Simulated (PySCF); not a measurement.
# How methods differ on the ionisation energy of Db(82+)

Db(82+) [Ar] 3d5 (6S) → Db(83+) [Ar] 3d4 (5D), as a difference of total energies. Computed with PySCF 2.14 in an uncontracted even-tempered set (16 s from 30 bohr⁻², ratio 2.5; 13 p from 39 bohr⁻², ratio 2.5; 7 d from 39 bohr⁻², ratio 2.5; 4 f from 150 bohr⁻², ratio 2.7; 3 g from 220 bohr⁻², ratio 2.7), with scalar relativity by spin-free X2C-1e. Correlated levels: outer shells: [Ne] frozen; virtual orbitals above 40 to 60 times the deepest correlated orbital energy dropped. The calculations carry no spin-orbit coupling.

```tsv
method	ionisation energy (eV)
UHF	11642.5
LDA	11634.0
PBE	11633.8
PBE0	11636.4
r2SCAN	11637.9
BP86	11634.1
B2PLYP	11638.8
MP2 (outer shells)	11642.8
SCS-MP2 (outer shells)	11642.3
```

Spin-orbit coupling is strong in these open shells (close to jj coupling). The scalar numbers leave it out and a first-order estimate fails, so it can dominate the gap to the real levels.

Breit and QED terms and the two-electron picture change are absent.

For comparison: 11440 ± 170 eV (theoretical estimate listed by NIST; NIST Atomic Spectra Database, ionization energies).
